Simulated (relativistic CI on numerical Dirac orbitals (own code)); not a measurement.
Radial Dirac CI calculation of Fm III.

Command:

```sh
python run_levels.py task.json out
```

Input:

```
atom Fm  Z=100  charge=2  electrons=98
nucleus A=257  rms_radius_fm=5.8852
hamiltonian dirac-coulomb  breit=on  qed=on  c_scale=1
orbitals kli  potential=per-configuration
slater_scale 1
correlation none
mixing on
grid step=0.0125 r_max=107.9
scf mixing=0.4 start=green max_iterations=150 tolerance=2e-08 node_fill=0.05
configurations
  [Rn] 5f12
  [Rn] 5f11 7s
  [Rn] 5f11 7p
end
```

Output:

```
SCF 1: [Rn] 5f12
 iter      energy (Ha)   residual   last orbital (Ha)
    1    -34802.307285   3.20e+00     -3.24496
    2    -34858.483230   1.16e+00     -1.86825
    3    -34862.133741   4.67e-01     -1.63308
    4    -34862.809532   2.39e-01     -1.65454
    5    -34862.957847   8.72e-02     -1.60789
    6    -34862.961931   2.76e-02     -1.57338
    7    -34862.967280   1.49e-02     -1.57820
    8    -34862.971688   1.08e-03     -1.58479
    9    -34862.971580   5.22e-04     -1.58460
   10    -34862.971476   4.01e-06     -1.58438
   11    -34862.971475   1.22e-06     -1.58438
   12    -34862.971475   5.69e-07     -1.58438
   13    -34862.971475   2.09e-08     -1.58438
   14    -34862.971475   1.79e-09     -1.58438
SCF 2: [Rn] 5f11 7s
 iter      energy (Ha)   residual   last orbital (Ha)
    1    -34806.347452   3.09e+00     -1.24105
    2    -34858.212361   1.17e+00     -0.84773
    3    -34862.075060   4.52e-01     -0.76200
    4    -34862.751679   2.18e-01     -0.75138
    5    -34862.840647   8.02e-02     -0.73939
    6    -34862.839988   2.25e-02     -0.72914
    7    -34862.844922   4.80e-03     -0.73090
    8    -34862.846927   3.73e-03     -0.73157
    9    -34862.846186   6.23e-06     -0.73114
   10    -34862.846197   5.39e-05     -0.73114
   11    -34862.846187   1.99e-06     -0.73113
   12    -34862.846186   3.79e-07     -0.73113
   13    -34862.846186   3.87e-09     -0.73113
SCF 3: [Rn] 5f11 7p
 iter      energy (Ha)   residual   last orbital (Ha)
    1    -34806.417393   3.08e+00     -0.76876
    2    -34857.983172   1.17e+00     -0.56661
    3    -34861.884627   4.52e-01     -0.52247
    4    -34862.554982   2.06e-01     -0.51512
    5    -34862.637738   7.20e-02     -0.50963
    6    -34862.637470   2.23e-02     -0.50453
    7    -34862.642908   7.30e-04     -0.50533
    8    -34862.643799   3.26e-03     -0.50541
    9    -34862.643248   1.82e-04     -0.50525
   10    -34862.643224   5.51e-05     -0.50524
   11    -34862.643215   2.00e-06     -0.50524
   12    -34862.643214   1.99e-08     -0.50524
orbital energies (Ha): 5p3/2 -10.2624  5d3/2 -6.0745  5d5/2 -5.5591  6s -2.9811  6p1/2 -2.1280  6p3/2 -1.5844  5f5/2 -1.0118  5f7/2 -0.9409
configuration averages (Ha): Dirac-Coulomb, Breit, QED
  5f12                        -34862.971475   51.223389   36.669557
  5f11 7s                     -34862.846186   51.227944   36.671650
  5f11 7p                     -34862.643214   51.227810   36.670769
levels: no., configuration, term, J, E (cm-1), weight
   1 5f12                   3H   6                0.0  0.98
   2 5f12                   3F   4             4066.9  0.60
   3 5f11 7s                5I*  8             7657.8  0.92
   4 5f11 7s                3I*  7             9481.6  0.66
   5 5f12                   3H   5            13127.2  1.00
   6 5f12                   3F   2            14791.9  0.46
   7 5f12                   3H   4            17194.0  0.39
   8 5f12                   3F   3            18382.6  1.00
   9 5f11 7s                3G*  5            19300.5  0.39
  10 5f11 7s                3F*  4            20145.6  0.25
  11 5f11 7s                5I*  6            20618.4  0.51
  12 5f11 7s                5I*  7            20768.5  0.71
  13 5f11 7s                1H*  5            21641.2  0.27
  14 5f11 7s                3I*  6            21973.3  0.59
lowest total energy -34775.171959 Ha
end: converged
```

With so few configurations and no correlation, terms lie too far apart (by 10 to 50 % or more near neutrality), their order can be wrong, and levels of other configurations are missing. Terms and fine structure of an open d or f shell near neutrality can be off by tens of per cent either way. Levels that differ in their count of f electrons can be misplaced by tens of thousands of cm⁻¹.
